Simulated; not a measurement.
Reactions of CH8BFSi2, SMILES `B[Si](C)(F)[SiH3]`.

Gas-phase electronic energies from the program, PBE0-D4/def2-TZVP geometries. CBS: MP2 limit from def2 TZ/QZ plus the TZ coupled-cluster correction, frozen cores. This one scheme is used for every species, atoms too. Functionals use def2-TZVPP. B3LYP here is the variant with VWN-RPA as its local correlation; programs differ in this. No spin–orbit coupling; open shells (•) take unrestricted orbitals. Spin–orbit coupling would lower the free atoms: a little for B, C, F, Si. One conformer a species, not always the lowest.

```csv
reaction,r2SCAN-D4 (kcal/mol),B3LYP-D4 (kcal/mol),CCSD/CBS(def2) (kcal/mol),B2PLYP (kcal/mol)
`B[Si](C)(F)[SiH3]` → B• + C• + F• + 8 H• + 2 Si•,1065.3,1062.2,1050.4,1049.1
`B[Si](C)(F)[SiH3]` + SiH₄ → `C[Si](F)([SiH3])[SiH3]` + BH₃,-2.4,-3.0,-3.0,-2.5
`B[Si](C)(F)[SiH3]` + HCl → `B[Si](C)(F)Cl` + SiH₄,-27.4,-27.7,-28.5,-29.2
`B[Si](C)(F)[SiH3]` + H₂O → `C[Si](O)(F)[SiH3]` + BH₃,-29.5,-30.6,-31.0,-32.2
`B[Si](C)(F)[SiH3]` + H₂ → `B[SiH](C)[SiH3]` + H–F,26.4,26.1,24.5,25.7
`B[Si](C)(F)[SiH3]` + H–F → `C[Si](F)(F)[SiH3]` + BH₃,-40.5,-41.2,-41.6,-43.0
`B[Si](C)(F)[SiH3]` + NH₃ → `B[Si](C)(N)F` + SiH₄,-15.8,-17.1,-18.2,-18.7
`B[Si](C)(F)[SiH3]` + CH₄ → `B[Si](C)(C)F` + SiH₄,1.3,0.7,-1.2,-0.8
`B[Si](C)(F)[SiH3]` + H–F → `B[Si](F)(F)[SiH3]` + CH₄,-33.7,-34.4,-33.8,-35.5
`B[Si](C)(F)[SiH3]` → `BC([SiH3])[SiH2]F`,-13.2,-13.0,-15.3,-14.7
```

Problem. Give the CCSD(T)/CBS values in the same order. (Best estimate.)

Solution. The program gave: 1060.8, -3.1, -28.0, -30.3, 24.6, -40.6, -17.5, -0.6, -32.9, -15.5 kcal/mol.

Largest T1 diagnostic: 0.014, for B•.

Wall-clock times of runs on species here (2 to 14 atoms): PBE0-D4/def2-TZVPP single point (18 runs), 0.05 to 4.1 s each on 2 to 4 threads, plus one NVIDIA H100 GPU for one of the runs; CCSD(T)/def2-TZVPP single point (18 runs), 0.1 s to 4.4 min each on 2 to 4 threads, plus one NVIDIA H100 GPU for one of the runs. They ran on various AMD EPYC and Arm Neoverse processors (where recorded). Some hosts and some GPUs were shared, and the program was a development build.
